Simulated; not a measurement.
Consider the substitution at a C–Si bond: `C[SiH2][AlH][OH]` + `N=CS` → `CSC=N` + `[OH][AlH][SiH3]`.

Computed with an electronic-structure code on PBE0-D4/def2-TZVP structures; ΔE is electronic, products minus reactants. CCSD(T)/CBS adds triple-zeta CCSD(T) − MP2 to the extrapolated MP2 energy (def2 sets, frozen cores). This one scheme is used for every species. Functionals use def2-TZVPP. One conformer a species, not always the lowest.

`C[SiH2][AlH][OH]`:

Cartesian coordinates in Å:
```
C -0.674 -1.575 0.611
Si -0.692 0.297 0.800
Al 0.819 1.450 -0.745
O 1.628 0.444 -1.854
H 0.325 -1.971 0.799
H -0.959 -1.861 -0.404
H -1.369 -2.045 1.310
H -2.082 0.808 0.596
H -0.336 0.663 2.205
H 1.101 3.016 -0.806
H 2.240 0.775 -2.510
```

`N=CS`:

Cartesian coordinates in Å:
```
N -0.702 0.743 0.348
C -0.021 -0.313 0.235
S 1.165 -0.564 -1.024
H -1.332 0.683 1.145
H -0.085 -1.186 0.894
H 0.975 0.638 -1.597
```

`CSC=N`:

Z-matrix (Å, degrees):
```
C
S 1 1.793
H 1 1.090 2 106.6
H 1 1.089 2 110.2 3 -119.7
H 1 1.089 2 110.2 3 119.7
C 2 1.737 1 100.4 3 179.8
N 6 1.265 2 123.6 1 -0.0
H 6 1.096 2 111.0 1 180.0
H 7 1.017 6 110.8 2 -180.0
```

`[OH][AlH][SiH3]`:

Z-matrix (Å, degrees):
```
Si
Al 1 2.447
H 1 1.492 2 110.4
H 1 1.488 2 112.9 3 -120.8
H 1 1.492 2 110.7 3 118.0
O 2 1.698 1 116.2 3 114.7
H 2 1.590 1 124.9 3 -65.0
H 6 0.956 2 123.1 1 -179.6
```

```csv
level,ΔE (eV)
r2SCAN,0.28
HF/def2-QZVPP,0.29
```

Task: What does CCSD(T)/CBS give? (Estimate.)

Result: The calculation gave: +0.29 eV. The listed levels differ from it by -0.01, 0.00 eV.

Largest T1 diagnostic among the species: 0.014.

CCSD(T)/CBS has its own doubt, a few kJ/mol and more with outer-core shells, so smaller differences from it don't rank the levels.

Wall-clock times of runs on species here (6 to 11 atoms): PBE0-D4/def2-TZVPP single point (4 runs), 1.2 to 4 s each; MP2/def2-QZVPP single point (3 runs), 13 to 22 s each; PBE0-D4/def2-TZVP relaxation (4 runs), 12 to 29 s each; PBE0-D4/def2-TZVP vibrational analysis (3 runs), 72 s to 2.4 min each. They ran on 2 threads of various AMD EPYC, Arm Neoverse and Intel Xeon processors. The hosts were shared, and the program was a development build.
